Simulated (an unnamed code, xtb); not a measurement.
# Isomers of C3H11GeNSi in order of energy

9 gas-phase structures of C3H11GeNSi, from a drawn sample of its isomers (lower ones may exist). Each was relaxed with GFN2-xTB; where two conformers were screened, the lower at r2SCAN-D4/def2-SVP is listed:

A. `C=C[N]([GeH3])[SiH2]C`, a singlet
B. `C=CC[N]([SiH3])[GeH3]`, a singlet
C. `[SiH3]N1C[CH2][GeH2][CH2]1`, a singlet
D. `C[C@H]1C[N]([SiH3])[GeH2]1`, a singlet
E. `[SiH3][NH][GeH2][CH]1CC1`, a singlet
F. `C=C[SiH2][NH][GeH2][CH3]`, a singlet
G. `C=CC[SiH2][NH][GeH3]`, a singlet
H. `C[C@H]1C[SiH2][NH][GeH2]1`, a singlet
I. `[GeH3][NH][SiH2]C1CC1`, a singlet

**Question.** Make a reasoned guess at their ranking by r2SCAN-D4/def2-SVP single-point energy.

**Answer.** Calculated order at r2SCAN-D4/def2-SVP: H (0.0), F (81.0), A (92.2), G (105.5), I (112.6), C (113.8), E (126.1), D (128.4), B (173.1) kJ/mol. Less than 1 kcal/mol parts I and C; E and D, so the order within those pairs means little.

Energies above the lowest of each column, in kJ/mol; the last columns are at B3LYP-D3(BJ)/def2-SVP geometries and were run for some of them only (a dash: not run or not comparable):

```json
{"structure": "H", "GFN2-xTB": "0.0", "HF/STO-3G": "0.0", "r2SCAN-D4/def2-SVP": "0.0", "B3LYP-D3(BJ)/def2-SVP": "0.0", "CCSD(T)/def2-SVP + ΔMP2/def2-TZVPP": "0.0"}
{"structure": "F", "GFN2-xTB": "106.8", "HF/STO-3G": "163.8", "r2SCAN-D4/def2-SVP": "81.0", "B3LYP-D3(BJ)/def2-SVP": "62.8", "CCSD(T)/def2-SVP + ΔMP2/def2-TZVPP": "59.4"}
{"structure": "A", "GFN2-xTB": "59.0", "HF/STO-3G": "161.1", "r2SCAN-D4/def2-SVP": "92.2", "B3LYP-D3(BJ)/def2-SVP": "78.5", "CCSD(T)/def2-SVP + ΔMP2/def2-TZVPP": "93.9"}
{"structure": "G", "GFN2-xTB": "80.3", "HF/STO-3G": "189.5", "r2SCAN-D4/def2-SVP": "105.5", "B3LYP-D3(BJ)/def2-SVP": "–", "CCSD(T)/def2-SVP + ΔMP2/def2-TZVPP": "–"}
{"structure": "I", "GFN2-xTB": "61.4", "HF/STO-3G": "160.6", "r2SCAN-D4/def2-SVP": "112.6", "B3LYP-D3(BJ)/def2-SVP": "–", "CCSD(T)/def2-SVP + ΔMP2/def2-TZVPP": "–"}
{"structure": "C", "GFN2-xTB": "14.3", "HF/STO-3G": "90.6", "r2SCAN-D4/def2-SVP": "113.8", "B3LYP-D3(BJ)/def2-SVP": "–", "CCSD(T)/def2-SVP + ΔMP2/def2-TZVPP": "–"}
{"structure": "E", "GFN2-xTB": "54.2", "HF/STO-3G": "182.4", "r2SCAN-D4/def2-SVP": "126.1", "B3LYP-D3(BJ)/def2-SVP": "–", "CCSD(T)/def2-SVP + ΔMP2/def2-TZVPP": "–"}
{"structure": "D", "GFN2-xTB": "40.4", "HF/STO-3G": "132.6", "r2SCAN-D4/def2-SVP": "128.4", "B3LYP-D3(BJ)/def2-SVP": "–", "CCSD(T)/def2-SVP + ΔMP2/def2-TZVPP": "–"}
{"structure": "B", "GFN2-xTB": "67.6", "HF/STO-3G": "248.6", "r2SCAN-D4/def2-SVP": "173.1", "B3LYP-D3(BJ)/def2-SVP": "–", "CCSD(T)/def2-SVP + ΔMP2/def2-TZVPP": "–"}
```

Every level run on H puts it lowest or level with the lowest. Flexible structures stand in one conformer each, not always the lowest. Frequencies (GFN2-xTB) were run for A, F, H alone. The ΔMP2 step shifts differences by up to 15.5 kJ/mol, which makes them less sure. ΔMP2 is the change of the MP2 energy from the smaller to the larger basis.

Over these structures GFN2-xTB departs from r2SCAN-D4/def2-SVP by 37.1 kJ/mol on average once a common shift is removed. The r2SCAN-D4/def2-SVP energy: about 3 s on a shared host (unnamed code).

Hardware used for the timed runs behind this: 4 threads of Arm Neoverse V1. The machines were shared with other jobs. The unnamed code was a development build.
